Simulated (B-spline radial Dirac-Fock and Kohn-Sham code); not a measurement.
**X-ray scattering factor of Te⁵⁰⁺**

System: Te⁵⁰⁺, 1s2.

The computed values come from a radial finite-basis atomic code: relativistic Hartree-Fock (Dirac-Fock) wave functions, averaged over the configuration. f₀ is the Fourier transform of the spherical electron density, S the Waller-Hartree incoherent function, and s = sin θ/λ.

| s (Å⁻¹) | f₀ | S |
| --- | --- | --- |
| 0 | 2.000 | 0.000 |
| 0.09 | 2.000 | 0.000 |
| 0.11 | 2.000 | 0.000 |
| 0.13 | 2.000 | 0.001 |
| 0.16 | 2.000 | 0.001 |
| 0.19 | 1.999 | 0.001 |
| 0.22 | 1.999 | 0.001 |
| 0.26 | 1.999 | 0.002 |
| 0.31 | 1.999 | 0.003 |
| 0.37 | 1.998 | 0.004 |
| 0.44 | 1.997 | 0.006 |
| 0.53 | 1.996 | 0.009 |
| 0.63 | 1.994 | 0.012 |
| 0.75 | 1.991 | 0.017 |
| 0.9 | 1.988 | 0.024 |
| 1.07 | 1.983 | 0.034 |
| 1.27 | 1.976 | 0.048 |
| 1.51 | 1.966 | 0.068 |
| 1.8 | 1.952 | 0.096 |
| 2.15 | 1.932 | 0.134 |
| 2.56 | 1.904 | 0.187 |
| 3.05 | 1.866 | 0.259 |
| 3.63 | 1.814 | 0.354 |

f₀ starts at the number of electrons, 2. The sum of ⟨r²⟩ over the electrons is 0.002063 bohr².
